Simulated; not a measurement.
The numbers below are computed, except where a source is named.
The table gives one normalised radial function P(r) = r R(r) of Th+ in [Rn] 6d1 7s2 (r in bohr). Code: a radial shooting solver on a logarithmic mesh with Libxc functionals. Model: scalar-relativistic Kohn-Sham, PBE, spin-polarised, spherical densities, finite nucleus; open shells are filled with parallel spins first (spin-orbit coupling, left out, can overturn this in heavy ions); Fermi nuclear charge, rms radius 5.7848 fm.

r	P
0.002324	0.0076
0.003727	0.0159
0.005974	0.0324
0.009655	0.0631
0.01548	0.1095
0.02482	0.1550
0.0401	0.1372
0.0643	-0.0227
0.1031	-0.2154
0.1653	-0.0477
0.2671	0.3117
0.4282	-0.0882
0.6864	-0.4455
1.109	0.3991
1.778	0.8665
2.851	0.3860
4.571	0.0502
7.387	0.0011
11.84	0.0000

Which n and l does it have? It may be an empty orbital.

Answer. n = 6, l = 1: the number of nodes gives n - l - 1 = 4, the rise at small r (about r^(l+1), flatter next to the nucleus through relativity) gives l, and the extent must fit the shell. The curve is that of 6p down; the table hardly tells the two spins apart. 6p down: eigenvalue -30.395 eV, 4 radial nodes at r = 0.0613, 0.174, 0.404, 0.925 bohr, <r> = 1.86 bohr, 90 % of the charge inside 2.67 bohr.

Timing: the run behind this took 0.43 s on one thread (processor not recorded).
